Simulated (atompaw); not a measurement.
**Plane-wave convergence, PAW (atompaw) potential for N**

atompaw 4.2.0.5 input, output lines left out:

```
N 7
GGA-PBE scalarrelativistic loggrid 1500 logderivrange -3 5 201
2 2 0 0 0 0
2 1 3
0 0 0
c
v
v
2
2.50 1.85 1.90 1.60
y
2.7
n
y
-0.05
n
y
0.15
n
bloechl besselshape
3 0 troulliermartins
```

The pseudo-atom Hamiltonian at the reference potential is diagonalised in spherical Bessel functions j_l(qr) that vanish at 20 bohr, with q² up to the cutoff. All-electron valence levels (Ry): 2s -1.3658, 2p -0.5211.

How do the lowest levels (Ry) of each channel move with the cutoff, and are there ghosts?

```csv
cutoff (Ry),s #1,s #2,p #1,p #2,d #1,f #1,f #2,Σ f·Δε (mRy)
8,-1.3241,-0.0128,-0.3907,0.0387,0.0765,0.1191,0.2581,474.6
12,-1.3596,-0.0139,-0.4805,0.0368,0.0765,0.1191,0.2581,134.1
18,-1.3653,-0.0141,-0.5155,0.0360,0.0765,0.1191,0.2581,17.7
21,-1.3654,-0.0141,-0.5191,0.0360,0.0765,0.1191,0.2581,7.0
30,-1.3655,-0.0141,-0.5210,0.0359,0.0765,0.1191,0.2581,0.8
40,-1.3658,-0.0141,-0.5211,0.0359,0.0765,0.1191,0.2581,0.2
400,-1.3658,-0.0141,-0.5211,0.0359,0.0765,0.1191,0.2581,0.0
```

Result: no extra level below or beside the all-electron valence levels (s, p, d, f tested); 10 mRy is reached at 21 Ry and 1 mRy at 30 Ry.

Run time: the atompaw run behind this took 1.2 s (wall time) on one thread (processor not recorded).
